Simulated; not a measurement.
Reactions of CH6F2Si2 (`C[SiH](F)[SiH2]F`).

Gas-phase electronic energies from the program, PBE0-D4/def2-TZVP geometries. CCSD(T)/CBS is the MP2 limit (def2-TZVPP, def2-QZVPP) plus CCSD(T) − MP2 in def2-TZVPP, frozen cores. This one scheme is used for every species. DFT in def2-TZVPP. Elements past krypton have def2 core potentials. For Br, Ge, Sn outer-core shells are correlated without core-valence functions, which leaves a few kJ/mol of doubt a bond. Scalar relativity is left out up to krypton. Each species was taken in one conformer, which may not be the lowest.

```csv
reaction,ωB97M-V (kJ/mol),B2PLYP (kJ/mol),CCSD/CBS(def2) (kJ/mol)
`C[SiH](F)[SiH2]F` + `F[CH]([SiH3])[GeH3]` → `F[SiH2]C(F)[SiH3]` + `C[SiH](F)[GeH3]`,-45,-41,-40
`C[SiH](F)[SiH2]F` + `COB[SiH3]` → `F[SiH2]B[SiH3]` + `CO[SiH](C)F`,25,29,21
`C[SiH](F)[SiH2]F` + `CO[SiH]([SiH3])S` → `F[SiH2][SiH](F)S` + `CO[SiH](C)[SiH3]`,8,9,9
`C[SiH](F)[SiH2]F` + ethanol → `CCO[SiH](C)F` + `F[SiH3]`,-140,-140,-139
`C[SiH](F)[SiH2]F` + `O[SiH2][SiH3]` → `F[SiH2]O[SiH2][SiH3]` + `C[SiH2]F`,-153,-154,-156
`C[SiH](F)[SiH2]F` + HBr → `F[SiH2][SiH](F)Br` + CH₄,-98,-100,-100
`C[SiH](F)[SiH2]F` + `C=[CH][SnH2][CH3]` → `C=C[SiH](F)[SiH2]F` + `[CH3][SnH2][CH3]`,0,-2,-1
`C[SiH](F)[SiH2]F` + `BS` → `BSC` + `F[SiH2][SiH2]F`,59,55,57
`C[SiH](F)[SiH2]F` + `O[SiH](O)F` → `O[SiH](F)O[SiH2]F` + `C[SiH2]F`,-149,-152,-152
`C[SiH](F)[SiH2]F` + `N[SiH](O)O` → `C[SiH](F)N[SiH](O)O` + `F[SiH3]`,-107,-101,-103
```

(1) Give the CCSD(T)/CBS values in the same order. (An estimate is asked.)

Largest T1 diagnostic: 0.015, for `BS`.

Answers

(1) The program gave: -39, 25, 9, -138, -153, -100, 0, 56, -149, -103 kJ/mol.

Wall times of runs on species here (2 to 15 atoms): PBE0-D4/def2-TZVPP single point (29 runs), 0.25 to 14 s each on 2 to 4 threads, plus one NVIDIA H100 GPU for 4 of the runs; PBE0-D4/def2-TZVP vibrational analysis (21 runs), 1.7 s to 10 min each on 2 to 4 threads. They ran on various AMD EPYC, Arm Neoverse and Intel Xeon processors (where recorded). Some hosts and some GPUs were shared, and the program was a development build.
